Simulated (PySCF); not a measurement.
PySCF input:

```python
from pyscf import gto, scf, dft

mol = gto.M(
    atom='''
    F    -0.76259456    1.64911822   -0.49284179
    C    -0.68044371    0.76889691    0.52664285
    Cl   -2.01199820   -0.57034222    0.01137395
    Br    1.28999951   -0.27884651    0.03092463
    ''',
    basis='def2-tzvpd',
    charge=-1,
    spin=0,
    verbose=4,
)

mf = dft.RKS(mol, xc='tpssh').density_fit(auxbasis='def2-universal-jkfit')
mf.grids.level = 3
mf.conv_tol = 1e-9
mf.max_cycle = 100
mf.max_memory = 1500
mf.kernel()
if not mf.converged:
    mf = mf.newton()
    mf.kernel(mf.make_rdm1())
mf.analyze()
```

Question: What final total energy does it print?

Answer: -3172.31635 Eh (TPSSh/def2-TZVPD).
